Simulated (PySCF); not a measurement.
The same groups moved round the core (azulene boryl). Isolated molecules, 0 K electronic values unless said otherwise. One relaxed conformer stands for each flexible species; it need not be the lowest. Strings in code marks are SMILES. All members: neutral, multiplicity 1. Level: PBE-D3(BJ)/def2-TZVP // PBE0-D3(BJ)/def2-SVP (PySCF). Delta-SCF ions had no search for a lower state.  The removal energy is E(N − 1 electrons) − E(N electrons) at the parent's geometry; ε(HOMO) is measured against the vacuum level.

```csv
species,−ε(HOMO) (eV),vertical ionisation energy (Delta-SCF) (eV)
`Bc1ccccc2cccc1-2` (H–B–C–C torsion 0°),5.11,withheld
`Bc1cc2cccccc-2c1` (H–B–C–C torsion 0°),5.17,7.52
`Bc1ccc2cccc-2cc1` (H–B–C–C torsion 0°),5.19,7.54
`Bc1cccc2cccc-2c1` (H–B–C–C torsion 0°),5.37,7.68
`Bc1ccc2cccccc1-2` (H–B–C–C torsion 0°),5.45,7.77
```

### Question
Fit vertical ionisation energy (Delta-SCF) = a + b·x to the 4 complete rows by least squares, with x = −ε(HOMO) in eV. Give a, b and the rms residual, and predict the withheld value.

### Answer
Means of the 4 rows: x̄ = 5.295, ȳ = 7.6275 eV. Σ(x − x̄)² = 0.0563 and Σ(x − x̄)(y − ȳ) = 0.04865, so b = 0.864 and a = ȳ − b·x̄ = 3.053 eV. The rms residual is 0.008 eV. At x = 5.11 the line gives 7.47 eV, outside the range of the fitted rows. The run for `Bc1ccccc2cccc1-2` (H–B–C–C torsion 0°) gave 7.49 eV, so the line is off by 0.02 eV, more than twice the rms residual.

Codes: PySCF.
